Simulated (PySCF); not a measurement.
C2H9BNP.
Z-matrix (Å and degrees, PBE0-D3(BJ)/def2-SVP geometry), rows numbered from 1:
```
C 
N   1  1.4364
C   2  1.2780  1  120.34
B   3  1.5916  2  119.31  1  -179.98
P   4  1.9510  3  100.30  2    -0.30
H   1  1.1086  2  113.42  3    -0.30
H   1  1.1031  2  109.96  3   121.30
H   1  1.1031  2  109.98  3  -121.92
H   3  1.1144  2  119.42  1    -0.01
H   4  1.2233  3  115.83  2  -113.56
H   4  1.2235  3  115.64  2   112.72
H   5  1.4107  4  118.33  3    62.22
H   5  1.4107  4  118.40  3   -61.64
H   5  1.4202  4  114.39  3  -179.76
```

Level of theory: PBE0-D3(BJ)/def2-SVP geometry optimisation, gas phase in PySCF.

Take the most abundant isotopes and a rigid rotor. The values belong to one conformer with, in the numbering `[CH3:1]/[N:2]=[CH:3]/[BH2-:4][PH3+:5]`, N2–C3–B4–P5 0°.

Question: Give the principal moments of inertia and the rotational constants in GHz.

Answer: Ia = 65.55, Ib = 232.04, Ic = 285.46 u·Å²; 505379 MHz·u·Å²/I gives 7710, 2178 and 1770 MHz, that is A = 7.7102, B = 2.1780, C = 1.7704 GHz.

Question: What kind of rotor is it?

Answer: An asymmetric top; Ray's κ = -0.863.

Question: Is it planar, by Δ = Ic − Ia − Ib?

Answer: Not planar: Δ = Ic − Ia − Ib = -12.12 u·Å². For a rigid frame Δ = −2 Σ m c², so Σ m c² = 6.06 u·Å² lies off the ab plane, practically all of it from hydrogen. The atom farthest from that plane is 1.10 Å away.

Question: Give the other two planar moments, Paa and Pbb, and the rms extents of the mass along the axes.

Answer: Paa = Σ m a² = (Ib + Ic − Ia)/2 = 225.98 and Pbb = Σ m b² = (Ia + Ic − Ib)/2 = 59.49 u·Å². With the mass M = 89.06 u, the rms extents √(P/M) along a, b and c are 1.59, 0.82, 0.26 Å.

Question: Predict some low-J microwave lines.

Answer: The dipole components are |μa| = 0.55 D, |μb| = 2.65 D, |μc| = 0.00 D; the mirror of this Cs structure is the ab plane, so μc vanishes by symmetry (the 0.01 D computed is a residue) and there are no c-type lines. Intensities carry the squares of the components, which stand as 0.04 : 1.00 (a : b). Some lines, for components of 0.1 D or more:

```tsv
type	branch	J(Ka,Kc)	MHz	lower level (cm⁻¹)
b	R	4(1,3) ← 3(2,2)	564	1.556
b	Q	5(2,3) ← 5(1,4)	14986	2.263
b	Q	4(2,2) ← 4(1,3)	15534	1.574
b	R	3(1,3) ← 2(0,2)	16367	0.394
b	Q	2(2,0) ← 2(1,1)	16618	0.607
a	R	5(4,1) ← 4(4,0)	19790	4.379
a	R	5(3,3) ← 4(3,2)	19809	3.041
b	R	2(2,1) ← 1(1,0)	24901	0.330
b	R	3(2,2) ← 2(1,1)	28442	0.607
b	R	4(2,2) ← 3(1,3)	34542	0.940
b	R	5(2,3) ← 4(1,4)	39716	1.439
b	R	4(3,2) ← 3(2,1)	44420	1.559
b	R	5(5,1) ← 4(4,0)	71370	4.379
```

Question: Estimate the classical rotational partition function at 25 K, 298.15 K and 500 K.

Answer: Point group Cs, symmetry number σ = 1; q = (√π/σ)·√((kT/h)³/(ABC)), k/h = 20836.6 MHz/K: 3860 at 25 K, 159000 at 298.15 K, 346000 at 500 K.

Stationary, but not proved a minimum. Constants of a rigid frame at the computed geometry: no zero-point averaging, no centrifugal distortion. A rigid rotor knows nothing of internal rotation, which can split or shift real lines. Quadrupole hyperfine structure (11B, 14N) is left out.

The PBE0-D3(BJ)/def2-SVP geometry optimisation behind this (14 atoms in its input) took 38 s (wall time) on one thread (processor not recorded).
